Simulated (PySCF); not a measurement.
**Exercise with solution: chemical shift, span and skew from a shielding tensor**

2-fluorobut-1-ene (C4H7F), SMILES C=C(F)CC. Atoms are numbered in the order given.

```xyz
12

C      1.6861    -0.7406    -0.1997
C      0.6098     0.0266    -0.0169
F      0.5739     0.8837     1.0314
C     -0.6450     0.0838    -0.8302
C     -1.9001    -0.2564    -0.0154
H      2.5383    -0.6800     0.4788
H      1.7248    -1.4368    -1.0375
H     -0.5377    -0.5986    -1.6868
H     -0.7419     1.1055    -1.2395
H     -1.9977     0.4222     0.8449
H     -2.8037    -0.1586    -0.6358
H     -1.8523    -1.2880     0.3668
```
Charge 0, spin multiplicity 1.

Coordinates come from a TPSSh-D3(BJ)/def2-SVP optimisation. The values are those of a single conformer.

GIAO shieldings from PBE0/pcSseg-1 (PySCF), non-relativistic, no solvent. The symmetric part of the tensor of C2 has the principal values -108.8, 54.7, 70.2 ppm. The same nucleus in TMS has σ = 186.3 ppm at this level (PySCF, at its B3LYP-D3(BJ)/def2-TZVP geometry).

**Question.** Work out the isotropic shielding, the ¹³C shift against TMS, the span and the skew.

**Answer.** 
σ(iso) = (σ11 + σ22 + σ33)/3 = 5.4 ppm. δ = σ(ref) − σ(iso) = 186.3 − (5.4) = 180.9 ppm.
Span Ω = σ33 − σ11 = 179.0 ppm. Skew κ = 3(σ(iso) − σ22)/Ω = -0.83. Tumbling in solution averages the tensor to δ; in a static solid the shielding alone would spread this spin-1/2 line over Ω.
